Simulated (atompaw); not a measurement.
## Pseudopotential generation for molybdenum: PAW (atompaw), PBE, scalar-relativistic.

| Quantity | Value |
| --- | --- |
| Element | Mo |
| Generator | atompaw 4.2.0.5 |
| Type | PAW |
| Functional | PBE |
| Relativity | scalar-relativistic |
| Frozen core | [Ar] 3d10 |
| Valence charge | 14 |
| Reference configuration | 4s2 4p6 4d5.5 5s0.5 5p0 |
| Partial waves | 4s (bound): rc 1.65 bohr; 5s (bound): rc 1.55 bohr; 4p (bound): rc 2.10 bohr; 5p (bound, empty): rc 2.60 bohr; 4d (bound): rc 2.60 bohr; 4d channel at 0.8 Ry: rc 2.60 bohr |
| Local potential | bessel scheme, radius 2.30 bohr |
| Core correction | smooth core density matched at 2.40 bohr |
| Augmentation charge | besselshape compensation charge, radius 2.25 bohr; PAW radius 2.60 bohr; waves and projectors: custom rrkj gramschmidtortho |

All-electron outer shells of the reference configuration (PBE, scalar-relativistic, ld1.x):

```json
{"shell": "3p", "level (eV)": "-378.03", "outermost node (bohr)": "0.17", "outermost maximum (bohr)": "0.38"}
{"shell": "3d", "level (eV)": "-219.76", "outermost node (bohr)": "–", "outermost maximum (bohr)": "0.32"}
{"shell": "4s", "level (eV)": "-63.19", "outermost node (bohr)": "0.51", "outermost maximum (bohr)": "0.99"}
{"shell": "4p", "level (eV)": "-37.39", "outermost node (bohr)": "0.52", "outermost maximum (bohr)": "1.08"}
{"shell": "5s", "level (eV)": "-3.74", "outermost node (bohr)": "1.35", "outermost maximum (bohr)": "3.00"}
{"shell": "4d", "level (eV)": "-2.97", "outermost node (bohr)": "0.53", "outermost maximum (bohr)": "1.40"}
{"shell": "5p", "level (eV)": "-0.88", "outermost node (bohr)": "1.55", "outermost maximum (bohr)": "4.32"}
```

What the tests gave:

```json
{
  "Cutoffs needed": "21 Ry and 35 Ry (the cutoffs (Ry, on a coarse ladder) from which the occupation-weighted sum of valence levels, in a spherical-Bessel basis at the reference potential, stays within 10 and 1 mRy of its value at 400 Ry)",
  "Ghost test": "no extra level below or beside the all-electron valence levels (s, p, d, f tested) (spherical-Bessel basis up to 400 Ry, 20 bohr box)",
  "Lowest eigenvalue of the overlap operator": "0.27 (d channel)",
  "Overlap eigenvalues printed by atompaw (projector basis)": "0.123, 0.294, 0.975, 3.48, 6.42, 214",
  "Share of each valence orbital outside the PAW sphere": "4s 0 %, 5s 77 %, 4p 1 %, 5p 95 %, 4d 24 %"
}
```

Generation and tests took about 4.9 s on one core of a shared server CPU.
